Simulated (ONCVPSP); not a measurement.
# Plane-wave convergence, ONCV potential for radium

ONCVPSP 4.0.1 input, shortened (lines: element, Z, core and valence counts, functional; n l f; lmax; l rc ep ncon nbas qcut; lloc lpopt rc5 dvloc0; l nproj debl; icmod fcfact rcfact), PBE, fully relativistic:

```
  Ra 88.00   14    2        4      upf
    1    0    2.00
    2    0    2.00
    2    1    6.00
    3    0    2.00
    3    1    6.00
    3    2   10.00
    4    0    2.00
    4    1    6.00
    4    2   10.00
    4    3   14.00
    5    0    2.00
    5    1    6.00
    5    2   10.00
    6    0    2.00
    6    1    6.00
    7    0    2.00
    2
    0    3.55    0.00    4    7    2.00
    1    2.10    0.00    3    7    3.50
    2    2.70    0.05    3    8    3.80
    4    5    2.05    3.00
    0    1    1.90
    1    2    3.80
    2    2    2.30
    3    4.75    1.05
```

Open shells are filled in proportion to 2j + 1.

Problem. For each optimised wave give the share of its norm inside rc, the residual kinetic energy above qcut (Ha) and the cutoffs (Ha) for errors of 10, 1, 0.1 and 0.01 mHa per electron.

Solution.

| wave | norm inside rc | residual KE | 10 mHa | 1 mHa | 0.1 mHa | 0.01 mHa |
| --- | --- | --- | --- | --- | --- | --- |
| 7s | 0.229 | 1.8e-04 | 0.6 | 1.3 | 5.9 | 9.8 |
| 6p j=3/2 | 0.509 | 3.3e-03 | 3.1 | 15.8 | 39.5 | 83.3 |
| p projector 2 j=3/2 | 0.136 | 8.0e-02 | 14.3 | 43.2 | 59.3 | 99.7 |
| 6p j=1/2 | 0.661 | 2.3e-03 | 3.1 | 13.8 | 39.9 | 85.9 |
| p projector 2 j=1/2 | 0.174 | 5.0e-02 | 13.6 | 44.0 | 62.8 | not reached |
| d projector 1 j=5/2 | 0.436 | 1.8e-05 | 2.4 | 3.3 | 4.2 | 11.4 |
| d projector 2 j=5/2 | 0.193 | 1.4e-03 | 5.2 | 7.3 | 13.8 | 42.7 |
| d projector 1 j=3/2 | 0.466 | 1.7e-05 | 2.6 | 3.6 | 4.8 | 11.3 |
| d projector 2 j=3/2 | 0.201 | 1.2e-03 | 5.2 | 7.2 | 13.9 | 43.5 |

The occupied waves need 16 Ha and 40 Ha for 1 and 0.1 mHa. The cutoffs count occupied waves only; projector 2 of the p channel, the hardest unoccupied one, needs 44 Ha at the loose tolerance. Note: ghosts flagged at negative energy: s at -22.3 eV; no localised positive-energy state flagged. A true bound ghost makes a file unfit for plane-wave use. 4 of 4 tests not solved or not reliable.

Run time: the ONCVPSP run behind this took 7.3 s of wall time on one thread (processor not recorded).
